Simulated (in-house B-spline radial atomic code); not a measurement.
Whole-atom quantities along the 36-electron series, configuration [Ar] 3d10 4s2 4p6. Breit and QED terms are first order and not part of the total energy; the density at the nucleus is averaged over the nuclear charge. Computed with a radial B-spline atomic code at the basis-set limit: Dirac-Hartree-Fock, average of the configuration, finite nuclei.

```tsv
ion	Z	E/Z² (Eh)	Σ<r²> (bohr²)	n(0)/Z³ (bohr⁻³)	Lamb diamagnetic shielding (ppm)	repulsion over attraction	Breit energy (eV)	self-energy (eV)	vacuum polarisation (eV)	Dirac less non-relativistic energy (Eh)
Lu35+	71	-2.7533	2.6173	2.8732	8110.97	0.092975	391.5	326.13	-56.273	-722.55
Hf36+	72	-2.7663	2.5137	2.9904	8268.74	0.09165	410.6	343.94	-60.206	-769.43
Ta37+	73	-2.7793	2.416	3.1091	8428.26	0.090352	430.37	362.54	-64.379	-818.73
W38+	74	-2.7922	2.3237	3.2318	8589.61	0.089079	450.82	381.98	-68.81	-870.55
Re39+	75	?	?	?	?	?	?	?	?	?
Os40+	76	-2.8179	2.1535	3.4931	8918.07	0.086604	493.83	423.48	-78.512	-982.19
Ir41+	77	-2.8307	2.075	3.6425	9085.4	0.0854	516.43	445.62	-83.83	-1042.27
Pt42+	78	-2.8435	2.0005	3.7914	9254.83	0.084218	539.79	468.73	-89.468	-1105.29
Au43+	79	-2.8563	1.9297	3.9523	9426.51	0.083057	563.92	492.87	-95.463	-1171.44
Hg44+	80	?	?	?	?	?	?	?	?	?
Tl45+	81	-2.8818	1.7983	4.2954	9776.9	0.080794	614.57	544.39	-108.59	-1313.51
Pb46+	82	-2.8946	1.7373	4.4793	9955.81	0.079691	641.14	571.87	-115.77	-1389.72
Bi47+	83	-2.9074	1.6791	4.6753	10137.3	0.078606	668.56	600.56	-123.4	-1469.57
Po48+	84	-2.9203	1.6236	4.8735	10321.5	0.077539	696.86	630.5	-131.5	-1553.18
At49+	85	-2.9332	1.5707	5.1106	10508.8	0.076486	726.08	661.76	-140.15	-1640.87
Rn50+	86	?	?	?	?	?	?	?	?	?
Fr51+	87	-2.9591	1.4716	5.531	10891.6	0.074433	787.28	728.4	-158.94	-1828.25
Ra52+	88	-2.9721	1.4253	5.7836	11088	0.073428	819.35	763.96	-169.29	-1928.66
Ac53+	89	-2.9853	1.3809	6.0939	11288.1	0.072434	852.45	801.12	-180.4	-2033.96
```

(1) Fill in the row of Re39+.

(2) Fill in the row of Hg44+.

(3) Fill in the row of Rn50+.

(4) With what power of Z does the column «Breit energy (eV)» change over this range?

Results:

(1) E/Z² (Eh): -2.8051; Σ<r²> (bohr²): 2.2363; n(0)/Z³ (bohr⁻³): 3.3635; Lamb diamagnetic shielding (ppm): 8752.87; repulsion over attraction: 0.087829; Breit energy (eV): 471.97; self-energy (eV): 402.28; vacuum polarisation (eV): -73.52; Dirac less non-relativistic energy (Eh): -925.01.

(2) E/Z² (Eh): -2.8691; Σ<r²> (bohr²): 1.8624; n(0)/Z³ (bohr⁻³): 4.1167; Lamb diamagnetic shielding (ppm): 9600.48; repulsion over attraction: 0.081916; Breit energy (eV): 588.83; self-energy (eV): 518.07; vacuum polarisation (eV): -101.82; Dirac less non-relativistic energy (Eh): -1240.78.

(3) E/Z² (Eh): -2.9461; Σ<r²> (bohr²): 1.52; n(0)/Z³ (bohr⁻³): 5.2819; Lamb diamagnetic shielding (ppm): 10698.4; repulsion over attraction: 0.075454; Breit energy (eV): 756.18; self-energy (eV): 694.35; vacuum polarisation (eV): -149.19; Dirac less non-relativistic energy (Eh): -1732.25.

(4) A fit of the logarithm of its size against log Z from Z = 71 to 89 has slope 3.44.

Cost: 38 timed runs behind this needed 0.04 to 1.1 s of wall time each (median 0.26 s), on one thread (processor not recorded).
